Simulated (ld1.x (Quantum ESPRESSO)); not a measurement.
# Pseudopotential generation for Am (Z = 95): TM, PBE, fully relativistic.

| Quantity | Value |
| --- | --- |
| Element | americium (Am) |
| Generator | ld1.x (Quantum ESPRESSO) 7.5 |
| Type | norm-conserving Troullier–Martins (Kleinman–Bylander form) |
| Functional | PBE |
| Relativity | fully relativistic |
| Frozen core | [Rn] 5f6 |
| Valence charge | 3 |
| Reference configuration | 6d1 7s2 7p0 |
| Partial waves | 7p (bound, empty): rc 3.05 bohr; 6d (bound): rc 3.65 bohr; 7s (bound): rc 2.55 bohr |
| Local potential | the s channel |
| Core correction | none |

Open shells are filled in proportion to 2j + 1 (rel_dist='average').

All-electron outer shells of the reference configuration (PBE, scalar-relativistic, ld1.x):

```csv
shell,level (eV),outermost node (bohr),outermost maximum (bohr)
6p,-25.33,0.83,1.50
5f,-5.99,0.41,0.95
7s,-4.45,1.64,3.31
6d,-2.10,1.00,2.27
7p,-1.12,2.09,4.81
```

(1) Estimate the cutoffs (Ry, on a coarse ladder) from which the occupation-weighted sum of valence levels, in a spherical-Bessel basis at the reference potential, stays within 10 and 1 mRy of its value at 400 Ry.

(2) Does the potential have ghost states?

(3) Which valence shell sets the plane-wave cutoff?

(4) Tests: 6d1 7s1 7p0; 6d1 7s0 7p0; 6d1 7s1.5 7p0; 6d0 7s2 7p1; 6d2 7s0 7p0; 6d2 7s1 7p0; 6d1 7s1 7p1. Which has the largest error in its energy relative to the reference configuration, and how large is it?

## Answers

(1) 10 Ry and 25 Ry. The cutoffs count occupied waves only; the empty 7p level needs 18 Ry at the loose tolerance.

(2) Ghost state, extra bound levels that the all-electron valence spectrum of the same l lacks: p3/2 at -64.2 eV. A true bound ghost makes a file unfit for plane-wave use. The logarithmic derivative shows an extra or strongly shifted pseudo pole above the reference energy (s near 1.45 Ry).

(3) 7s: its level needs 21 Ry to come within 1 mRy, against 12 Ry for 6d.

(4) 6d2 7s0 7p0, with +199 meV (all-electron minus pseudo) on +9.01 eV.

Cost: the calculation behind this took 3.8 s (wall time) on one thread (processor not recorded).
